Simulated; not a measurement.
Reactions of ClH$_{6}$NOSi$_{2}$, SMILES `N[SiH](Cl)O[SiH3]`.

Isolated molecules relaxed with PBE0-D4/def2-TZVP; ΔE leaves out vibrations. CCSD(T)/CBS adds triple-zeta CCSD(T) − MP2 to the extrapolated MP2 energy (def2 sets, frozen cores). This one scheme is used for every species. DFT in def2-TZVPP. B3LYP here is the variant with VWN-RPA as its local correlation; programs differ in this. Each species was taken in one conformer, which may not be the lowest.

| reaction | MP2/CBS(def2) (kJ/mol) | PBE0-D4 (kJ/mol) | B3LYP-D4 (kJ/mol) | CCSD(T)/CBS(def2) (kJ/mol) |
| --- | --- | --- | --- | --- |
| `N[SiH](Cl)O[SiH3]` + `B[SiH](C)[SiH3]` → `N[SiH]([SiH3])O[SiH3]` + `B[SiH](C)Cl` | 29 | 31 | 27 | 29 |
| `N[SiH](Cl)O[SiH3]` + `BCCN` → `BC[SiH](N)Cl` + `NCO[SiH3]` | 124 | 109 | 115 | 122 |
| `N[SiH](Cl)O[SiH3]` + `N[SiH2]S` → `N[SiH2]S[SiH](N)Cl` + `O[SiH3]` | 44 | 39 | 51 | 51 |
| `N[SiH](Cl)O[SiH3]` + `N[SiH2]O[SiH2][SiH3]` → `N[SiH2]O[SiH](N)Cl` + `[SiH3]O[SiH2][SiH3]` | 2 | 3 | 3 | 2 |
| `N[SiH](Cl)O[SiH3]` + `O=C[SiH2][SiH3]` → `O=C[SiH](Cl)O[SiH3]` + `N[SiH2][SiH3]` | 28 | 30 | 28 | 28 |
| `N[SiH](Cl)O[SiH3]` + `OC(O)O` → `OC(O)O[SiH3]` + `N[SiH](O)Cl` | 17 | 18 | 19 | 18 |
| `N[SiH](Cl)O[SiH3]` + `N[SiH2]S[SiH](N)F` → `N[Si@H](F)S[Si@@H](N)Cl` + `N[SiH2]O[SiH3]` | 11 | 12 | 11 | 12 |
| `N[SiH](Cl)O[SiH3]` + `N[SiH](O)S` → `[SiH3]S` + `N[Si@H](Cl)O[Si@@H](N)O` | -19 | -22 | -21 | -21 |
| `N[SiH](Cl)O[SiH3]` + H–F → `N[SiH](F)Cl` + `O[SiH3]` | -17 | -21 | -21 | -18 |

Largest T1 diagnostic: 0.016, for `O=C[SiH2][SiH3]`.

Wall times of runs on species here (2 to 14 atoms): PBE0-D4/def2-TZVPP single point (27 runs), 0.15 to 12 s each on 2 to 4 threads, plus one NVIDIA H100 GPU for 8 of the runs; PBE0-D4/def2-TZVP vibrational analysis (17 runs), 1.2 s to 3.4 min each on 2 to 4 threads, plus one NVIDIA H100 GPU for one of the runs. They ran on various AMD EPYC and Arm Neoverse processors (where recorded). Some hosts and some GPUs were shared with other jobs. The program was a development build.
